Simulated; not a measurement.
Start from `C=N[SiH](N)[SiH3]` and change one atom or group to get `CS[SiH](N)[SiH3]`.

PBE0-D4/def2-TZVP geometries, multiplicity 1. Each molecule was computed in one conformer, which needn't be the lowest.

```
                                        property  `C=N[SiH](N)[SiH3]`
               HOMO energy (PBE/def2-TZVPP) / eV                -5.61
             HOMO energy (B3LYP/def2-TZVPP) / eV                -6.80
              LUMO energy (PBE0/def2-TZVPP) / eV                -0.95
           LUMO energy (ωB97M-V/def2-TZVPP) / eV                 1.17
           HOMO energy (ωB97M-V/def2-TZVPP) / eV                -9.35
size of the dipole moment (B3LYP/def2-TZVPP) / D                 1.55
```

What does the change do to each property? (An estimate is asked.)

The calculation gave: 
```csv
property,`CS[SiH](N)[SiH3]`,shift
HOMO energy (PBE/def2-TZVPP) / eV,-5.58,0.03
HOMO energy (B3LYP/def2-TZVPP) / eV,-6.51,0.29
LUMO energy (PBE0/def2-TZVPP) / eV,0.06,1.01
LUMO energy (ωB97M-V/def2-TZVPP) / eV,1.68,0.51
HOMO energy (ωB97M-V/def2-TZVPP) / eV,-8.86,0.49
size of the dipole moment (B3LYP/def2-TZVPP) / D,2.13,0.58
```

With PBE0 the HOMO rises by 0.27 eV and the LUMO rises by 1.01 eV, so the gap widens by about 0.74 eV. PBE moves the HOMO by 0.03 eV and ωB97M-V by 0.49 eV. Dipoles are sizes alone; their direction can turn.

B3LYP here is the variant with VWN-RPA as its local correlation; programs differ in this.

Positive LUMOs are unbound, so they and the gaps depend on the basis.

Wall-clock times of runs on species here (13 to 14 atoms): PBE0-D4/def2-TZVPP single point (2 runs), 2.6 to 4.2 s each on 2 to 4 threads, plus one NVIDIA H100 GPU for one of the runs; PBE0-D4/def2-TZVP relaxation (2 runs), 25 to 46 s each on 2 to 4 threads, plus one NVIDIA H100 GPU for one of the runs. They ran on AMD EPYC 7R13 or Arm Neoverse V1. The hosts and some GPUs were shared, so the times are rough. The program was a development build.
